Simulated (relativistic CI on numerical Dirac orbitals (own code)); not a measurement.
Es7+: computed level list

Calculated at this level of theory: Dirac-Coulomb-Breit CI, orbitals from a KLI potential per configuration, model QED, unscaled Slater integrals (own radial code, finite nucleus).

Configurations in the expansion (outside the closed core [Xe] 4f14 5d10 6p6): 5f⁶6s², 5f⁵6s²7s, 5f⁸, 5f⁷6s, 5f⁴6s²7s², 5f⁵6s²8s. Levels of other configurations are missing.

The lowest level is 5f⁶6s² ⁵D0, with 42 % of that term; Hund's rules for 5f⁶6s² give ⁷F with J = 0, of which the calculation keeps J, while another term leads.

```
No.  Configuration  Term   J  E (cm⁻¹)   %  Next component (%)  Lifetime (s)
  1         5f⁶6s²    ⁵D   0       0.0  42               38 ⁷F              
  2         5f⁶6s²    ⁷F   1    6310.7  60               35 ⁵D      6.00e-02
  3         5f⁶6s²    ⁷F   2   11862.1  75               20 ⁵D      6.51e-02
  4         5f⁶6s²    ⁷F   3   16366.0  81                9 ⁵D      1.16e-01
  5         5f⁶6s²    ⁷F   4   20054.5  80                7 ⁵G      2.37e-01
  6         5f⁶6s²    ⁷F   5   22891.6  74               15 ⁵G      6.96e-01
  7         5f⁶6s²    ⁷F   0   23412.2  52               33 ³P      3.83e-03
  8         5f⁶6s²    ⁷F   6   24054.7  53               28 ⁵G      2.03e+01
  9         5f⁶6s²    ⁵D   1   32292.2  41               32 ⁷F      4.47e-03
 10         5f⁶6s²    ⁵L   6   33707.4  36               25 ³K      3.80e-02
 11         5f⁶6s²    ⁵G   2   39333.5  36               32 ³F      7.23e-03
 12         5f⁶6s²    ⁵D   2   40290.5  63               13 ⁷F      6.01e-03
 13         5f⁶6s²    ⁵H   3   41095.6  30               24 ⁵G      8.13e-03
 14         5f⁶6s²    ⁵L   7   41825.6  57               19 ³K      3.23e-02
 15         5f⁶6s²    ⁵H   5   42265.0  23               14 ³I      9.19e-03
 16         5f⁶6s²    ⁵H   4   43144.3  29               20 ⁵G      8.74e-03
 17         5f⁶6s²    ⁵L   6   44556.0  29               17 ⁵H      9.98e-03
 18         5f⁶6s²    ⁵D   3   46528.9  45               23 ⁵F      2.17e-02
 19         5f⁶6s²    ⁵L   8   46767.1  64               10 ³K      1.76e-01
 20         5f⁶6s²    ⁵L  10   48339.1  45               31 ³M              
 21         5f⁶6s²    ⁵G   4   48909.1  29               21 ⁵F      3.90e-02
 22         5f⁶6s²    ⁵L   9   49769.7  68               17 ³M      7.73e-01
 23         5f⁶6s²    ⁵G   2   50585.1  33               15 ³D      6.56e-03
 24         5f⁶6s²    ⁵G   5   50655.0  18               15 ⁵K      1.67e-02
 25         5f⁶6s²    ⁵D   0   50962.5  57               21 ³P      3.22e-03
 26         5f⁶6s²    ⁵H   7   51881.1  38               25 ⁵I      2.23e-02
 27         5f⁶6s²    ⁵G   3   51972.9  41               25 ⁵D      4.76e-03
 28         5f⁶6s²    ⁵I   4   53430.4  24               21 ⁵H      2.14e-02
 29         5f⁶6s²    ⁵H   3   53640.4  35               14 ⁵G      4.80e-03
 30         5f⁶6s²    ⁵K   6   53904.9  21               19 ⁵I      1.07e-02
 31         5f⁶6s²    ⁵I   5   54333.9  38               23 ⁵G      1.24e-02
 32         5f⁶6s²    ⁵G   4   54542.6  33               19 ³G      8.23e-03
 33         5f⁶6s²    ⁵K   5   55038.1  32               17 ⁵H      7.91e-03
 34         5f⁶6s²    ⁵F   1   55587.5  62               21 ³D      3.06e-03
 35         5f⁶6s²    ⁵I   8   58130.5  27               26 ³K      3.95e-02
 36         5f⁶6s²    ⁵H   6   58355.6  23               23 ⁵I      4.36e-02
 37         5f⁶6s²    ⁵D   4   58428.9  40               27 ³F      5.08e-03
 38         5f⁶6s²    ⁵G   2   58741.2  47               22 ⁵F      4.72e-03
 39         5f⁶6s²    ⁵I   8   59703.9  31               26 ⁵K      5.36e-02
 40         5f⁶6s²    ⁵K   7   59746.9  34               19 ³K      6.95e-02
 41         5f⁶6s²    ³O  10   59919.7  48               30 ⁵L      2.19e-02
 42         5f⁶6s²    ⁵K   6   59951.4  36               18 ³I      1.63e-02
 43         5f⁶6s²    ⁵G   3   60822.8  32               23 ⁵H      8.52e-03
 44         5f⁶6s²    ⁵H   5   61089.1  40               26 ³H      1.24e-02
 45         5f⁶6s²    ⁵P   2   61186.5  24               24 ⁵G      1.90e-02
```

Energies count from the lowest computed level; lifetimes are radiative, by E1, M1, E2 decay to levels of this space only; some are left blank where a channel outside the calculation adds to the decay or the decay crosses a small, uncertain gap.

The mean weight of the leading LS term, summed over parents, in these 45 levels is 43 %, and that of the leading jj configuration (from the same eigenvectors) 52 %.

At this charge configurations can still be misplaced by up to about 7 % of their energy. Terms inside the open d or f shell come out 10 to 20 % too wide with unscaled integrals. Levels and lines within the n = 5 or 6 shells can be off by up to 10 % or somewhat more, and those that change n by about 2 %, since core polarisation is missing.

LS names give the leading component of a level, which can be under half, so a name can repeat, a term be missing and a line seem to break the LS rules.

Run time: the calculation behind this took 1.7 s of wall time on one thread (processor not recorded).
